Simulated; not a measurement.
Calculated with an electronic-structure code (gas phase, PBE0-D4/def2-TZVP geometries, no zero-point term in ΔE). CBS: MP2 limit from def2 TZ/QZ plus the TZ coupled-cluster correction, frozen cores. This one scheme is used for every species. Functionals use def2-TZVPP. B3LYP here is the variant with VWN-RPA as its local correlation; programs differ in this. HSE06 is defined as in plane-wave codes. Scalar relativity is left out up to krypton. One conformer a species, not always the lowest.

`C[CH](C)[Zn][OH]` + H–F → `C[CH](C)[Zn][F]` + H₂O  (ligand exchange at a Zn–O bond)

```json
{"level": "LDA (SPW92)", "ΔE (kJ/mol)": "-36.0", "difference from CCSD(T)/CBS": "4.7"}
{"level": "PBE-D4", "ΔE (kJ/mol)": "-41.8", "difference from CCSD(T)/CBS": "-1.1"}
{"level": "revPBE-D4", "ΔE (kJ/mol)": "-41.9", "difference from CCSD(T)/CBS": "-1.2"}
{"level": "BLYP-D4", "ΔE (kJ/mol)": "-44.8", "difference from CCSD(T)/CBS": "-4.1"}
{"level": "r2SCAN-D4", "ΔE (kJ/mol)": "-44.0", "difference from CCSD(T)/CBS": "-3.3"}
{"level": "B97M-V", "ΔE (kJ/mol)": "-48.0", "difference from CCSD(T)/CBS": "-7.3"}
{"level": "PBE0-D4", "ΔE (kJ/mol)": "-42.2", "difference from CCSD(T)/CBS": "-1.5"}
{"level": "B3LYP-D4", "ΔE (kJ/mol)": "-44.9", "difference from CCSD(T)/CBS": "-4.2"}
{"level": "r2SCANh-D4", "ΔE (kJ/mol)": "-43.7", "difference from CCSD(T)/CBS": "-3.0"}
{"level": "r2SCAN0-D4", "ΔE (kJ/mol)": "-43.6", "difference from CCSD(T)/CBS": "-2.9"}
{"level": "BHLYP-D4", "ΔE (kJ/mol)": "-46.9", "difference from CCSD(T)/CBS": "-6.2"}
{"level": "CAM-B3LYP-D4", "ΔE (kJ/mol)": "-45.3", "difference from CCSD(T)/CBS": "-4.6"}
{"level": "ωB97X-V", "ΔE (kJ/mol)": "-45.1", "difference from CCSD(T)/CBS": "-4.4"}
{"level": "B2PLYP", "ΔE (kJ/mol)": "-42.4", "difference from CCSD(T)/CBS": "-1.7"}
{"level": "PBE-QIDH", "ΔE (kJ/mol)": "-39.9", "difference from CCSD(T)/CBS": "0.8"}
{"level": "revPBE", "ΔE (kJ/mol)": "-44.9", "difference from CCSD(T)/CBS": "-4.2"}
{"level": "BLYP", "ΔE (kJ/mol)": "-47.3", "difference from CCSD(T)/CBS": "-6.6"}
{"level": "r2SCAN", "ΔE (kJ/mol)": "-44.4", "difference from CCSD(T)/CBS": "-3.7"}
{"level": "PBE0", "ΔE (kJ/mol)": "-43.3", "difference from CCSD(T)/CBS": "-2.6"}
{"level": "B3LYP", "ΔE (kJ/mol)": "-46.8", "difference from CCSD(T)/CBS": "-6.1"}
{"level": "r2SCANh", "ΔE (kJ/mol)": "-44.2", "difference from CCSD(T)/CBS": "-3.5"}
{"level": "r2SCAN0", "ΔE (kJ/mol)": "-44.1", "difference from CCSD(T)/CBS": "-3.4"}
{"level": "HSE06", "ΔE (kJ/mol)": "-43.1", "difference from CCSD(T)/CBS": "-2.4"}
{"level": "BHLYP", "ΔE (kJ/mol)": "-48.5", "difference from CCSD(T)/CBS": "-7.8"}
{"level": "CAM-B3LYP", "ΔE (kJ/mol)": "-46.5", "difference from CCSD(T)/CBS": "-5.8"}
{"level": "LC-ωPBE", "ΔE (kJ/mol)": "-45.4", "difference from CCSD(T)/CBS": "-4.7"}
{"level": "RPA@PBE/def2-TZVPP", "ΔE (kJ/mol)": "-37.1", "difference from CCSD(T)/CBS": "3.6"}
{"level": "HF/def2-SVP", "ΔE (kJ/mol)": "-59.9", "difference from CCSD(T)/CBS": "-19.2"}
{"level": "MP2/def2-SVP", "ΔE (kJ/mol)": "-47.1", "difference from CCSD(T)/CBS": "-6.4"}
{"level": "CCSD(T)/def2-SVP", "ΔE (kJ/mol)": "-49.7", "difference from CCSD(T)/CBS": "-9.0"}
{"level": "HF/def2-TZVPP", "ΔE (kJ/mol)": "-53.9", "difference from CCSD(T)/CBS": "-13.2"}
{"level": "MP2/def2-TZVPP", "ΔE (kJ/mol)": "-33.5", "difference from CCSD(T)/CBS": "7.2"}
{"level": "SCS-MP2/def2-TZVPP", "ΔE (kJ/mol)": "-37.6", "difference from CCSD(T)/CBS": "3.1"}
{"level": "CCSD/def2-TZVPP", "ΔE (kJ/mol)": "-40.0", "difference from CCSD(T)/CBS": "0.7"}
{"level": "CCSD(T)/def2-TZVPP", "ΔE (kJ/mol)": "-37.6", "difference from CCSD(T)/CBS": "3.1"}
{"level": "HF/def2-QZVPP", "ΔE (kJ/mol)": "-56.0", "difference from CCSD(T)/CBS": "-15.3"}
{"level": "MP2/def2-QZVPP", "ΔE (kJ/mol)": "-36.1", "difference from CCSD(T)/CBS": "4.6"}
{"level": "SCS-MP2/def2-QZVPP", "ΔE (kJ/mol)": "-40.1", "difference from CCSD(T)/CBS": "0.6"}
{"level": "HF/CBS(def2)", "ΔE (kJ/mol)": "-56.3", "difference from CCSD(T)/CBS": "-15.6"}
{"level": "CCSD/CBS(def2)", "ΔE (kJ/mol)": "-43.1", "difference from CCSD(T)/CBS": "-2.4"}
{"level": "CCSD(T)/CBS", "ΔE (kJ/mol)": "-40.7", "difference from CCSD(T)/CBS": "0"}
```

Largest T1 diagnostic among the species: 0.014.

Leaving LDA and LC-ωPBE aside and taking each functional with its dispersion term where it has one, the values spread over 8.0 kJ/mol, from B97M-V to PBE-QIDH. LDA lies +7.1 kJ/mol from PBE without D4. In def2-TZVPP, CCSD(T) changes the Hartree–Fock value by +16.3 kJ/mol (the triples alone add +2.4 kJ/mol) and MP2 by +20.3 kJ/mol. At CCSD(T), def2-SVP lies −9.0 kJ/mol from the extrapolated value and def2-TZVPP +3.1 kJ/mol.

CCSD(T)/CBS has its own doubt, a few kJ/mol, so smaller differences from it don't rank the levels.

Wall times of runs on species here (2 to 13 atoms): CCSD(T)/def2-SVP single point (2 runs), 0.15 s each on 2 threads; revPBE-D4/def2-TZVPP single point (4 runs), 0.15 to 4.3 s each on 2 to 8 threads; BHLYP-D4/def2-TZVPP single point (4 runs), 0.2 to 6.5 s each on 2 to 8 threads; B3LYP-D4/def2-TZVPP single point (4 runs), 0.25 to 9.5 s each on 2 to 8 threads; B97M-V/def2-TZVPP single point (4 runs), 0.45 to 17 s each on 2 to 8 threads; PBE0-D4/def2-TZVP vibrational analysis (4 runs), 0.8 s to 5.4 min each on 2 to 8 threads. The processor was Arm Neoverse V1 (where recorded). Some hosts were shared with other jobs. The program was a development build.
